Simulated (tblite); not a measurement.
A geometry optimisation, step by step.

Species: C₅H₁₅GeNSi.
Numbering: `[CH2:1]=[CH:2][Si@@H:3]([GeH2:4][NH2:5])[CH:6]([CH3:7])[CH3:8]` (hydrogens: H9, H10 on C1; H11 on C2; H12 on Si3; H13, H14 on Ge4; H15, H16 on N5; H17 on C6; H18, H19, H20 on C7; H21, H22, H23 on C8)

Computed with GFN2-xTB (tblite), gas phase: L-BFGS steps from a force-field or distance-geometry start until the largest atomic force falls under 0.01 eV/Å. 6 of its 128 geometries are shown.

Step 0: E = -676.8324 eV, largest atomic force 1.651 eV/Å
```
atom  x, y, z in Å  |  force x, y, z in eV/Å
C1      0.746    1.965    1.752   -0.398   0.538  -0.920
C2      0.373    2.155    0.472    0.377   0.045   1.607
Si3     0.172    0.717   -0.664   -0.130  -0.033  -0.764
Ge4     2.177   -0.391   -0.872    0.021  -0.091   0.139
N5      2.609   -1.174    0.784    0.200  -0.790  -0.854
C6     -1.166   -0.447   -0.009   -0.043  -0.033   0.453
C7     -2.480    0.306    0.186   -0.386   0.025   0.528
C8     -1.343   -1.629   -0.949   -0.408  -0.437  -0.182
H9      0.918    0.968    2.149    0.016   0.381  -0.062
H10     0.852    2.821    2.416    0.077  -0.393   0.010
H11     0.201    3.153    0.107    0.005   0.186   0.056
H12    -0.248    1.218   -1.988   -0.057   0.014  -0.008
H13     3.283    0.603   -1.265   -0.002  -0.551   0.090
H14     2.053   -1.508   -1.941    0.398   0.219   0.074
H15     1.833   -1.826    1.010    0.794   0.431  -0.024
H16     3.462   -1.750    0.631   -0.791   0.387   0.462
H17    -0.817   -0.825    0.983   -0.347   0.122  -0.487
H18    -2.846    0.713   -0.774    0.195  -0.196   0.595
H19    -2.348    1.138    0.920   -0.110  -0.583  -0.688
H20    -3.247   -0.382    0.604    0.341   0.467  -0.328
H21    -1.666   -1.280   -1.957    0.250  -0.326   0.742
H22    -0.403   -2.204   -1.045   -0.423   0.287  -0.051
H23    -2.119   -2.313   -0.541    0.421   0.328  -0.389
```

Step 25: E = -677.1576 eV, largest atomic force 0.038 eV/Å
```
atom  x, y, z in Å  |  force x, y, z in eV/Å
C1      0.742    2.017    1.767   -0.006   0.005   0.001
C2      0.365    2.181    0.508    0.012   0.004  -0.006
Si3     0.158    0.743   -0.694   -0.018  -0.024   0.024
Ge4     2.176   -0.436   -0.939    0.021  -0.016   0.020
N5      2.605   -1.216    0.658   -0.007   0.013  -0.010
C6     -1.193   -0.437   -0.013   -0.009  -0.013  -0.003
C7     -2.518    0.288    0.196    0.006  -0.004  -0.004
C8     -1.374   -1.635   -0.940    0.001  -0.004  -0.001
H9      0.948    1.036    2.167    0.017   0.002   0.007
H10     0.865    2.839    2.455    0.004   0.020   0.003
H11     0.178    3.183    0.145   -0.007   0.015   0.019
H12    -0.303    1.278   -1.987    0.007   0.006  -0.016
H13     3.416    0.387   -1.208   -0.002   0.003  -0.009
H14     2.226   -1.473   -2.070    0.000   0.004  -0.003
H15     1.897   -1.797    1.085    0.019  -0.012  -0.016
H16     3.483   -1.714    0.696   -0.024  -0.007   0.011
H17    -0.867   -0.816    0.963    0.014   0.011  -0.004
H18    -2.888    0.689   -0.745   -0.001  -0.010  -0.005
H19    -2.393    1.115    0.892   -0.005   0.005   0.000
H20    -3.270   -0.389    0.599   -0.006   0.005  -0.005
H21    -1.700   -1.310   -1.926   -0.014   0.005  -0.001
H22    -0.436   -2.179   -1.054    0.006  -0.004  -0.008
H23    -2.121   -2.325   -0.546   -0.003  -0.005   0.004
```

Step 51: E = -677.1623 eV, largest atomic force 0.042 eV/Å
```
atom  x, y, z in Å  |  force x, y, z in eV/Å
C1      0.794    2.063    1.769   -0.014  -0.007  -0.011
C2      0.343    2.190    0.530    0.006  -0.001  -0.002
Si3     0.157    0.742   -0.669   -0.001   0.020   0.029
Ge4     2.171   -0.441   -0.919    0.011   0.004   0.040
N5      2.585   -1.261    0.665   -0.013  -0.006  -0.018
C6     -1.202   -0.446   -0.015    0.010   0.021   0.002
C7     -2.526    0.282    0.175   -0.005   0.004  -0.007
C8     -1.376   -1.643   -0.944    0.004   0.015   0.008
H9      1.082    1.104    2.170    0.023   0.011  -0.019
H10     0.899    2.903    2.441   -0.005  -0.012  -0.009
H11     0.070    3.178    0.177    0.005  -0.021   0.007
H12    -0.283    1.293   -1.964   -0.004  -0.007  -0.020
H13     3.413    0.386   -1.156    0.010   0.006  -0.016
H14     2.226   -1.453   -2.072    0.008   0.008  -0.008
H15     1.886   -1.890    1.035    0.021  -0.003   0.006
H16     3.479   -1.732    0.705   -0.029  -0.005   0.008
H17    -0.882   -0.821    0.965   -0.005  -0.006  -0.004
H18    -2.891    0.660   -0.777   -0.006   0.010  -0.020
H19    -2.404    1.126    0.850   -0.016  -0.004   0.020
H20    -3.284   -0.383    0.587    0.001  -0.011   0.016
H21    -1.758   -1.319   -1.910    0.010  -0.001  -0.004
H22    -0.424   -2.149   -1.107   -0.010  -0.011   0.004
H23    -2.079   -2.363   -0.526    0.001  -0.003  -0.002
```

Step 76: E = -677.1821 eV, largest atomic force 0.109 eV/Å
```
atom  x, y, z in Å  |  force x, y, z in eV/Å
C1      1.020    2.186    1.634   -0.002  -0.010  -0.068
C2      0.233    2.209    0.568    0.057   0.017   0.058
Si3     0.135    0.757   -0.632   -0.010   0.002   0.001
Ge4     2.174   -0.409   -0.793   -0.005   0.006   0.053
N5      2.492   -1.441    0.691   -0.023   0.021  -0.010
C6     -1.239   -0.428   -0.005    0.020   0.015   0.005
C7     -2.591    0.264    0.143    0.025  -0.017  -0.030
C8     -1.355   -1.631   -0.935   -0.026   0.011  -0.007
H9      1.672    1.347    1.836   -0.044   0.026  -0.041
H10     1.062    2.992    2.351   -0.006   0.045   0.011
H11    -0.401    3.074    0.397    0.058  -0.089   0.026
H12    -0.231    1.246   -1.977   -0.030   0.025   0.034
H13     3.433    0.434   -0.834   -0.038  -0.025  -0.019
H14     2.303   -1.269   -2.059    0.037   0.030   0.001
H15     1.793   -2.135    0.918    0.006   0.028  -0.008
H16     3.396   -1.894    0.719   -0.025  -0.005   0.003
H17    -0.939   -0.786    0.987   -0.001  -0.029  -0.001
H18    -2.929    0.644   -0.819   -0.007   0.003  -0.009
H19    -2.532    1.103    0.835    0.031  -0.067  -0.013
H20    -3.341   -0.437    0.512    0.022   0.040   0.003
H21    -1.746   -1.318   -1.900   -0.015   0.006  -0.057
H22    -0.384   -2.098   -1.103    0.002  -0.002   0.044
H23    -2.030   -2.381   -0.526   -0.024  -0.033   0.023
```

Step 102: E = -677.2021 eV, largest atomic force 0.040 eV/Å
```
atom  x, y, z in Å  |  force x, y, z in eV/Å
C1      1.182    2.283    1.532    0.006  -0.023  -0.001
C2      0.218    2.171    0.632   -0.010   0.013   0.003
Si3     0.114    0.740   -0.593    0.014  -0.010  -0.008
Ge4     2.178   -0.368   -0.746   -0.015   0.020   0.031
N5      2.390   -1.480    0.692    0.008   0.009  -0.010
C6     -1.256   -0.470   -0.008   -0.004   0.004   0.001
C7     -2.601    0.235    0.119   -0.004   0.007  -0.002
C8     -1.368   -1.667   -0.947    0.004   0.000   0.002
H9      1.977    1.553    1.591   -0.011   0.023  -0.002
H10     1.226    3.091    2.247    0.012  -0.006  -0.009
H11    -0.562    2.924    0.608    0.009  -0.007  -0.012
H12    -0.277    1.272   -1.914   -0.002   0.003   0.020
H13     3.413    0.500   -0.638   -0.003  -0.009  -0.009
H14     2.438   -1.124   -2.053    0.003  -0.008  -0.005
H15     1.647   -2.142    0.864    0.001   0.002  -0.001
H16     3.266   -1.980    0.745   -0.001  -0.011   0.008
H17    -0.980   -0.845    0.985   -0.001  -0.002  -0.001
H18    -2.910    0.644   -0.840   -0.005  -0.011  -0.011
H19    -2.539    1.054    0.832   -0.012  -0.009   0.014
H20    -3.372   -0.457    0.458    0.002   0.004   0.003
H21    -1.694   -1.349   -1.935    0.006   0.011   0.001
H22    -0.406   -2.170   -1.051    0.008   0.000  -0.012
H23    -2.090   -2.392   -0.570   -0.005   0.001   0.000
```

Step 127: E = -677.2037 eV, largest atomic force 0.008 eV/Å
```
atom  x, y, z in Å  |  force x, y, z in eV/Å
C1      1.215    2.308    1.511    0.002   0.005   0.005
C2      0.225    2.180    0.642   -0.003  -0.004  -0.002
Si3     0.106    0.741   -0.571    0.002  -0.001   0.000
Ge4     2.169   -0.369   -0.726   -0.006  -0.004   0.002
N5      2.388   -1.484    0.710    0.000   0.002  -0.008
C6     -1.265   -0.477   -0.004    0.001  -0.004   0.002
C7     -2.618    0.213    0.123    0.002   0.001  -0.003
C8     -1.361   -1.657   -0.967   -0.002  -0.003   0.000
H9      2.014    1.582    1.557    0.003   0.001   0.000
H10     1.280    3.127    2.211    0.002   0.000   0.004
H11    -0.557    2.930    0.629   -0.005  -0.005  -0.004
H12    -0.286    1.278   -1.888    0.000   0.002  -0.004
H13     3.409    0.493   -0.628    0.003   0.001  -0.006
H14     2.424   -1.130   -2.033   -0.005   0.002   0.005
H15     1.634   -2.132    0.891   -0.006  -0.002   0.005
H16     3.253   -2.004    0.748    0.002   0.003   0.004
H17    -0.994   -0.868    0.984    0.006   0.000   0.005
H18    -2.927    0.622   -0.837   -0.004   0.007   0.000
H19    -2.571    1.027    0.842    0.002   0.000   0.000
H20    -3.382   -0.491    0.454    0.003   0.000  -0.001
H21    -1.678   -1.318   -1.951    0.002   0.002  -0.004
H22    -0.397   -2.155   -1.073    0.004   0.004  -0.002
H23    -2.085   -2.390   -0.612   -0.005  -0.006   0.000
```

Problem. Summarise the path.

Solution. The energy falls by 35.82 kJ/mol from step 0 to step 127; nine tenths of that is first reached at step 64. It rises by more than 0.2 meV at step 73. The largest force goes from 1.651 to 0.008 eV/Å. Among the bonds Ge4–N5 changes most, from 1.882 to 1.831 Å; the atoms move by 0.467 Å rms after alignment.

Problem. Follow the three bonds and two angles with the largest change from start to end.

Solution. 
```tsv
step	E above end (kJ/mol)	largest force (eV/Å)	Ge4–N5 (Å)	Si3–Ge4 (Å)	C2–Si3 (Å)	Ge4–N5–H15 (°)	Ge4–N5–H16 (°)
0	35.82	1.651	1.882	2.301	1.845	106.3	106.8
6	10.27	0.357	1.826	2.311	1.876	112.8	117.1
11	5.91	0.182	1.828	2.354	1.892	114.5	117.4
17	4.75	0.074	1.832	2.349	1.889	116.4	116.2
22	4.51	0.057	1.827	2.350	1.886	117.0	116.6
28	4.40	0.042	1.826	2.352	1.887	116.7	116.6
33	4.32	0.042	1.830	2.351	1.886	116.2	116.8
39	4.23	0.035	1.827	2.351	1.889	116.2	117.0
44	4.18	0.037	1.828	2.351	1.887	116.1	116.9
50	4.03	0.051	1.831	2.350	1.891	116.0	116.4
55	3.91	0.034	1.827	2.350	1.887	116.5	116.2
61	3.67	0.071	1.834	2.351	1.887	117.1	115.7
66	3.24	0.086	1.832	2.349	1.887	116.6	116.0
72	2.62	0.070	1.830	2.352	1.886	116.3	116.5
77	2.00	0.065	1.834	2.355	1.886	116.8	115.4
83	1.27	0.082	1.834	2.348	1.884	116.7	114.3
88	0.65	0.091	1.831	2.349	1.884	116.3	115.4
94	0.32	0.029	1.832	2.350	1.886	116.3	116.4
99	0.21	0.031	1.830	2.346	1.887	116.5	116.4
105	0.12	0.012	1.829	2.345	1.886	116.5	116.5
110	0.09	0.022	1.830	2.347	1.886	116.2	116.6
116	0.07	0.011	1.830	2.347	1.886	116.2	116.8
121	0.04	0.016	1.830	2.348	1.885	116.2	116.7
127	0.00	0.008	1.831	2.348	1.886	116.2	116.4
```

The cost below is that of the whole relaxation. The run took 1.4 s on one thread, Arm Neoverse V1 (aarch64), no GPU, on a shared host.
